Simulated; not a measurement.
`[CH3][AlH][SiH2]CF` + `N[SiH](N)F` → `N[Si](N)(F)CF` + `[CH3][AlH][SiH3]`  (formal exchange of groups at a C–Si bond)

Program: an electronic-structure code. Geometries: PBE0-D4/def2-TZVP. ΔE: electronic, gas phase. CBS: MP2 limit from def2 TZ/QZ plus the TZ coupled-cluster correction, frozen cores. Functionals use def2-TZVPP. HSE06 is defined as in plane-wave codes. Each species was taken in one conformer, which may not be the lowest. Close contacts that the SMILES don't draw, and that count in the energies: F···Al 2.06 Å in `[CH3][AlH][SiH2]CF`.

```
          level  ΔE (kcal/mol)  difference from CCSD(T)/CBS
      revPBE-D4            1.8                         -1.7
        PBE0-D4            2.0                         -1.5
       BHLYP-D4            2.0                         -1.5
        ωB97X-V            2.8                         -0.7
           PBE0            1.9                         -1.6
        r2SCANh            3.3                         -0.2
          HSE06            1.9                         -1.6
  CCSD/def2-SVP            4.8                          1.3
CCSD/def2-TZVPP            2.4                         -1.1
   HF/CBS(def2)            0.0                         -3.5
    CCSD(T)/CBS            3.5                            0
```

Largest T1 diagnostic among the species: 0.012.

In def2-TZVPP, CCSD(T) changes the Hartree–Fock value by +3.5 kcal/mol (the triples alone add +0.8 kcal/mol) and MP2 changes it by +4.0 kcal/mol. At CCSD(T), def2-SVP lies +2.0 kcal/mol from the extrapolated value and def2-TZVPP −0.3 kcal/mol.

CCSD(T)/CBS has its own doubt, a few kJ/mol and more with outer-core shells, so smaller differences from it don't rank the levels.

Wall times of runs on species here (9 to 13 atoms): revPBE-D4/def2-TZVPP single point (4 runs), 2.2 to 4 s each; PBE0-D4/def2-TZVPP single point (4 runs), 3.1 to 14 s each; wB97X-V/def2-TZVPP single point (4 runs), 8 to 29 s each; CCSD(T)/def2-TZVPP single point (4 runs), 51 s to 8.4 min each. They ran on 2 to 4 threads of Arm Neoverse N1 or Intel Xeon at 2.5 GHz (where recorded). Some hosts were shared with other jobs. The program was a development build.
